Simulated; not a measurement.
Hg V, configuration [Xe] 4f14 5d8 (the NIST ground configuration).

All-electron calculation, Dirac Kohn-Sham, RPBE, spin-unpolarised, spherical densities, finite nucleus; open shells fill j = l - 1/2 first; Fermi nuclear charge, rms radius 5.4648 fm. Program: a radial shooting solver on a logarithmic mesh with Libxc functionals.

Energy parts (eV):
| part | energy |
|---|---|
| total | -534806.24 |
| kinetic | 616556.28 |
| electron-nucleus | -1345049.46 |
| Hartree | 203825.25 |
| exchange-correlation | -10138.30 |

Orbitals (lengths in bohr, moments of r in powers of bohr; r(max) is where P^2 peaks; r(90%) holds 90 % of the orbital's charge):
orbital	occ.	eigenvalue (eV)	r(max)	r(90%)	<1/r>	<r^2>
1s1/2	2	-83049.82	0.01022	0.0304	97.51	0.0003810
2s1/2	2	-14750.05	0.05936	0.109	24.02	0.005741
2p1/2	2	-14157.43	0.04362	0.0950	23.98	0.004054
2p3/2	4	-12210.00	0.05111	0.107	19.41	0.005240
3s1/2	2	-3538.703	0.1670	0.265	8.815	0.03725
3p1/2	2	-3270.926	0.1558	0.257	8.729	0.03392
3p3/2	4	-2839.546	0.1709	0.279	7.537	0.04031
3d3/2	4	-2395.041	0.1330	0.252	7.436	0.03086
3d5/2	6	-2302.599	0.1372	0.258	7.166	0.03259
4s1/2	2	-817.6337	0.3762	0.573	3.734	0.1800
4p1/2	2	-702.6373	0.3742	0.583	3.625	0.1832
4p3/2	4	-598.4897	0.4053	0.631	3.212	0.2154
4d3/2	4	-410.2628	0.3976	0.660	3.011	0.2262
4d5/2	6	-390.8384	0.4071	0.676	2.917	0.2375
4f5/2	6	-148.6318	0.3643	0.766	2.555	0.2764
4f7/2	8	-144.4336	0.3689	0.776	2.518	0.2841
5s1/2	2	-167.9120	0.8281	1.28	1.529	0.9053
5p1/2	2	-129.7407	0.8720	1.39	1.407	1.047
5p3/2	4	-111.1170	0.9493	1.52	1.260	1.251
5d3/2	4	-58.3164	1.116	1.97	0.9890	1.992
5d5/2	4	-56.0970	1.147	2.03	0.9574	2.111

The highest occupied level is 5d5/2 at -56.097 eV. The density falls to 0.001 e/bohr^3 at r = 3.08 bohr. For comparison, the ionisation energy in NIST's Atomic Spectra Database is 61.2 eV (measured). In exact Kohn-Sham theory the highest level is minus the ionisation energy, but local and semilocal functionals leave it too shallow, through self-interaction and a potential that decays too fast; potentials with the right tail come closer.

Beside tabulated values, note that spin-unpolarised runs miss the spin-polarisation part of the exchange energy of open shells.

Run time: the run behind this took 0.38 s (wall time) on one thread of Intel Xeon Platinum 8259CL. The host was shared with other jobs.
